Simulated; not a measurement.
Polarisability of the radon ion Rn3+, [Hg] 6p3, at imaginary frequency. Calculated with a radial shooting solver on a logarithmic mesh with Libxc functionals: scalar-relativistic Kohn-Sham, LB94 model potential, spin-polarised, spherical densities, finite nucleus; open shells are filled with parallel spins first (spin-orbit coupling, left out, can overturn this in heavy ions); Fermi nuclear charge, rms radius 5.6915 fm. Response by self-consistent Sternheimer equations with the Hartree and adiabatic LDA kernel, the relativistic mass of each level held fixed and spin-orbit coupling left out.

| w (hartree) | alpha1(iw) (bohr^3) |
|---|---|
| 0.00266 | 11.00 |
| 0.0143 | 10.99 |
| 0.0360 | 10.97 |
| 0.0697 | 10.90 |
| 0.118 | 10.73 |
| 0.186 | 10.37 |
| 0.280 | 9.689 |
| 0.413 | 8.558 |
| 0.605 | 6.967 |
| 0.892 | 5.137 |
| 1.35 | 3.429 |
| 2.12 | 2.073 |
| 3.59 | 1.075 |
| 6.94 | 0.4171 |
| 17.5 | 0.1002 |

Static values: alpha1 = 11.00 bohr^3 (1.630 angstrom^3; uncoupled 17.89). C6 = 79.59, triple-dipole C9 = 611.8 atomic units. One-pole (London) frequency 4 C6 / (3 alpha1^2) = 0.878 hartree, against 1.516 for minus the highest occupied eigenvalue.

Timing: the calculation behind this took 1.6 s of wall time on one thread (processor not recorded).
